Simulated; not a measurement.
Reactions of `P[O][SbH2]`.

Gas-phase electronic energies from the program, PBE0-D4/def2-TZVP geometries. CCSD(T)/CBS is the MP2 limit (def2-TZVPP, def2-QZVPP) plus CCSD(T) − MP2 in def2-TZVPP, frozen cores. This one scheme is used for every species. Functionals use def2-TZVPP. def2 core potentials past Kr. For As, Sb, Se outer-core shells are correlated without core-valence functions, which leaves a few kJ/mol of doubt a bond. Scalar relativity is left out up to krypton. Each species was taken in one conformer, which may not be the lowest.

```json
{"reaction": "`P[O][SbH2]` + H₂S → `PS` + `[OH][SbH2]`", "CCSD(T)/CBS(def2) (kcal/mol)": "-3.3"}
{"reaction": "`P[O][SbH2]` + `N[SiH2]F` → `F[SiH2]NP` + `[OH][SbH2]`", "CCSD(T)/CBS(def2) (kcal/mol)": "?"}
{"reaction": "`P[O][SbH2]` + `N=CF` → `F/C=N/P` + `[OH][SbH2]`", "CCSD(T)/CBS(def2) (kcal/mol)": "4.7"}
{"reaction": "`P[O][SbH2]` + H₂Se → `P[SeH]` + `[OH][SbH2]`", "CCSD(T)/CBS(def2) (kcal/mol)": "-6.3"}
{"reaction": "`P[O][SbH2]` + `O[AsH2]` → `PO[AsH2]` + `[OH][SbH2]`", "CCSD(T)/CBS(def2) (kcal/mol)": "1.3"}
```

Question: Fill in the missing values. (Best estimate.)

Answer: The calculation gave: `P[O][SbH2]` + `N[SiH2]F` → `F[SiH2]NP` + `[OH][SbH2]`: +3.1 kcal/mol.

Largest T1 diagnostic: 0.015, for `P[O][SbH2]`.

Wall-clock times of runs on species here (3 to 9 atoms): PBE0-D4/def2-TZVPP single point (12 runs), 0.25 to 4 s each; PBE0-D4/def2-TZVP vibrational analysis (12 runs), 2.9 s to 2.3 min each. They ran on 2 threads of various AMD EPYC, Arm Neoverse and Intel Xeon processors (where recorded). Some hosts were shared, so the times are rough. The program was a development build.
